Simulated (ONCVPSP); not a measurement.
# Pseudopotential generation for thulium (Tm): ONCV, PBE, scalar-relativistic.

- Element: Tm (Z = 69)
- Generator: ONCVPSP 4.0.1
- Type: optimised norm-conserving Vanderbilt (ONCV)
- Functional: PBE
- Relativity: scalar-relativistic
- Frozen core: [Kr] 4d10
- Valence charge: 23
- Reference configuration: 4f13 5s2 5p6 6s2
- Partial waves: 5s+6s: rc 2.10 bohr, ncon 4, nbas 7, qcut 7.3 1/bohr, 2 projectors; 5p: rc 1.60 bohr, ncon 5, nbas 9, qcut 4.6 1/bohr, 2 projectors, debl 0.7 Ha; d scattering state at 0.07 Ha: rc 2.25 bohr, ncon 5, nbas 10, qcut 3.9 1/bohr, 2 projectors, debl 3.8 Ha; 4f: rc 1.35 bohr, ncon 4, nbas 9, qcut 10.7 1/bohr, 2 projectors, debl 1.2 Ha
- Local potential: polynomial inside 0.90 bohr (lpopt 5, dvloc0 0 Ha)
- Core correction: Teter function, fcfact 4.75, rcfact 1.65

In the p channel the program set the typed energies aside and used -0.989, 0.250 Ha. In the d channel the program set the typed energies aside and used 0.050, 3.850 Ha.

All-electron outer shells of the reference configuration (PBE, scalar-relativistic, ld1.x):

```tsv
shell	level (eV)	outermost node (bohr)	outermost maximum (bohr)
5s	-53.37	0.59	1.10
5p	-26.90	0.63	1.26
6s	-3.87	1.49	3.33
4f	-3.09	–	0.50
```

What the tests gave:

```json
{
  "Cutoffs needed": "82 Ha and 199 Ha (the cutoffs (Ha) at which the residual kinetic energy of the hardest occupied pseudo-wave falls to 1 and 0.1 mHa per electron)",
  "Ghost test": "ghosts flagged at negative energy: s at -203.0 eV; GHOST(+) flagged for p at 115.3 eV; a true bound ghost makes a file unfit for plane-wave use",
  "Configuration tests": "tests left out (the all-electron energies of this program are off by 10 to 40 meV for near-neutral 4f atoms)",
  "rms error of d²Exc/dni dnj": "4.56 mHa without and 2.79 mHa with the model core"
}
```

Generation and tests took about 6.1 s on one core of a shared server CPU.
